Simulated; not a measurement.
Program: an electronic-structure code.

Input file:

```yaml
crystal:
  periodic: [false, false, false]
  atoms:
    - { symbol: Ta, position_ang: [-0.016888, 0.042554, -0.013393] }
    - { symbol: Cl, position_ang: [2.278161, -0.193165, 0.047533] }
    - { symbol: F, position_ang: [-0.136085, 0.116386, 1.883323] }
    - { symbol: F, position_ang: [-0.074706, 0.049707, -1.901799] }
    - { symbol: F, position_ang: [-0.835403, 1.729711, -0.036362] }
    - { symbol: O, position_ang: [-1.004637, -1.561216, 0.016067] }
    - { symbol: H, position_ang: [-1.371741, -2.027376, 0.780631] }
basis:
  gaussian: { orbitals: def2-SVP }
hamiltonian:
  xc: b3lyp
  dispersion: d4
md:
  timestep: 0.5
  n_steps: 25
  ensemble: nvt_langevin
  initial_velocities: maxwell_boltzmann
  seed: 811867
```

Command:

```bash
$ dft run input.yaml --threads 4 --pin off --max-ram 5120MiB --backend cpu --events-out ev --progress --plain --runs-dir out
```

Q: Does this input run?

A: The input was rejected before any iteration.

```
Error: invalid value for `md.temperature`: is required — the nvt_* ensembles, npt_langevin and the maxwell_boltzmann velocity draw need a target temperature in K
```

The B3LYP-D4/def2-SVP dynamics run behind this (7 atoms in its input) lasted 0.02 s of wall time on 4 threads of Arm Neoverse V1. The host was shared, and the program was a development build.
